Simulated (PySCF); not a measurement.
**Heavy-atom effects in `[CH3][Cd][CH3]`, C2H6Cd**

Geometry:
| atom | x (Å) | y (Å) | z (Å) |
| --- | --- | --- | --- |
| Cd1 | 0.023 | 0.018 | 0.000 |
| C2 | -0.002 | -0.014 | 2.213 |
| H3 | -0.438 | 0.902 | 2.613 |
| H4 | 1.005 | -0.110 | 2.618 |
| H5 | -0.593 | -0.855 | 2.579 |
| C6 | 0.005 | 0.017 | -2.212 |
| H7 | -1.018 | 0.016 | -2.590 |
| H8 | 0.508 | -0.867 | -2.605 |
| H9 | 0.510 | 0.895 | -2.614 |

Level of theory for the GIAO shieldings: PBE0/pcSseg-1 (x2c-TZVPall-2c with s functions decontracted on Cd), IEF-PCM water, Gaussian nuclear model, structure from GFN2-xTB (PySCF 2.14 with density-fitted X2C routines). The geometry comes from tight binding, so the shape of the complex may be an artefact.

Equivalent atoms are averaged.

Isotropic shieldings, spin-free X2C:
```csv
atoms,σ (ppm)
Cd1,3399
C2/C6,198.1
H3/H4/H5/H7/H8/H9,32.05
```

Question: Give the shieldings of the two-component calculation and the changes.

Answer: 
```
            atoms  place against the nearest atom past Zn  spin change  σ, full (ppm)
              Cd1                                  itself         +734           4133
            C2/C6                                  bonded         -7.0          191.1
H3/H4/H5/H7/H8/H9                            2 bonds away        -0.02          32.03
```

Spin change: spin–orbit X2C less spin-free X2C; at a heavy nucleus it also holds the spin-dependent field terms, which shield all compounds of the element alike (a few ppm at F already). Among H and C the largest spin change is at C2/C6 (bonded): deshielded by 7.0 ppm, so its chemical shift rises against a spin-free estimate.

Question: How much does spin–orbit coupling lower the total energy, and what happens to the HOMO–LUMO gap?

Answer: With screened-nuclear spin–orbit coupling the energy falls by 17.2 eV, nearly all of it in the cores of the heavy atoms; the gap stays at 6.95 eV.

Time and hardware: of two timed runs behind this (inputs of 9 atoms), the shorter needed 18 s of wall time and the longer 53 s, on one thread of Arm Neoverse V2. The hosts were shared with other jobs.
